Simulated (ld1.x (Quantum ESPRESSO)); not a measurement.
## LDA (PZ) RRKJ dataset for W (Z = 74), scalar-relativistic all-electron reference.

The input file (ld1.x (Quantum ESPRESSO) 7.5):

```
&input
   title='W', zed=74., rel=1, dft='PZ', iswitch=3,
   config='[Xe] 4f14 5d4 6s1 6p0',
   nld=3, rlderiv=1.95, eminld=-8.0, emaxld=5.0, deld=0.04
 /
 &inputp
   pseudotype=2, tm=.false., rho0=0.02, lloc=-1, rcloc=1.05,
   nlcc=.true., new_core_ps=.true., rcore=1.00,
   file_pseudopw='W.UPF', file_wfcaegen='ae.wfc', file_wfcncgen='nc.wfc', file_beta='beta', file_chi='chi'
 /
3
5S  1  0   2.00   0.00  1.75  1.75  0.0
5P  2  1   6.00   0.00  1.10  1.10  0.0
5D  3  2   4.00   0.00  1.80  1.80  0.0
 &test
   configts(1)='5s2 5p6 5d4 6s1 6p0'
 /
```

Command:

```bash
ld1.x < W.in > W.out
```

Output (shortened: banner, matrices, multipoles, cross overlaps and the repeated all-electron block are left out):

```
[... start of the log left out ...]
     s(5P/5P) =  1.000000  <r> =   1.2488  <r2> =    1.7701  r(max) =   1.0870
     s(4D/4D) =  1.000000  <r> =   0.5116  <r2> =    0.3034  r(max) =   0.4531
     s(4F/4F) =  1.000000  <r> =   0.6077  <r2> =    0.4644  r(max) =   0.4257
     s(5D/5D) =  1.000000  <r> =   1.9653  <r2> =    4.6100  r(max) =   1.4858
     s(6S/6S) =  1.000000  <r> =   2.9403  <r2> =    9.7420  r(max) =   2.5432
     s(6P/6P) =  1.000000  <r> =   3.8541  <r2> =   16.8068  r(max) =   3.3066

     ------------------------ End of All-electron run ------------------------

     --------------------- Generating NC pseudopotential ---------------------

      Generating local potential from pseudized AE potential:
      Matching radius rcloc =   1.0500

      Local pseudo, rcloc= 1.047 Estimated cut-off energy=    22.49 Ry

      Computing core charge for nlcc:

       r > 1.01 : true rho core
      Core charge pseudized with two Bessel functions
      Integrated core pseudo-charge :  19.09

      Wfc   5S  rcut= 1.770  Estimated cut-off energy=       17.82 Ry
      Using 4 Bessel functions for this wfc, rho(0) = 0.020
      This function has    0 nodes for 0 < r <    1.770

      Wfc   5P  rcut= 1.101  Estimated cut-off energy=      143.46 Ry
     l=   1 Node at 0.27142617
      This function has    1 nodes for 0 < r <    1.101

 %%%%%%%%%%%%%%%%%%%%%%%%%%%%%%%%%%%%%%%%%%%%%%%%%%%%%%%%%%%%%%%%%%%%%%%%%%%%%%
     Error in routine compute_phi (1):
     phi has nodes before r_c
 %%%%%%%%%%%%%%%%%%%%%%%%%%%%%%%%%%%%%%%%%%%%%%%%%%%%%%%%%%%%%%%%%%%%%%%%%%%%%%

     stopping ...
```

The run stopped because the RRKJ expansion in Bessel functions gave a pseudo-wave with a node inside its radius.

The run took about 0.86 s on one core of a shared server CPU.
